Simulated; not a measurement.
The gradient vanishes at this geometry of C2H6AlN (H2C=CH–NH–AlH2, point group Cs), reached from a distorted start meant as its isomer HN=CH–CH2–AlH2.

```xyz
10

H     -0.6383     1.0360     0.7695
N     -0.3558     0.1117     0.4690
C      0.4682     0.1530    -0.6420
C      0.8806     1.2431    -1.2897
Al    -0.9308    -1.3236     1.3639
H      0.7887    -0.8272    -0.9887
H     -0.4547    -2.7382     0.8448
H     -1.8714    -1.0504     2.6041
H      0.5861     2.2404    -0.9797
H      1.5274     1.1550    -2.1512
```
Charge 0, spin multiplicity 1.

Problem. A frequency calculation with PBE0/def2-TZVP, restricted follows. What does it show?

Solution. Minimum. Vibrational wavenumbers (cm⁻¹): 125, 174, 269, 423, 526, 590, 636, 731, 736, 790, 836, 1009 (the lowest ones). The multiplicity was held at 1; other spin states were not compared, and one may lie lower.
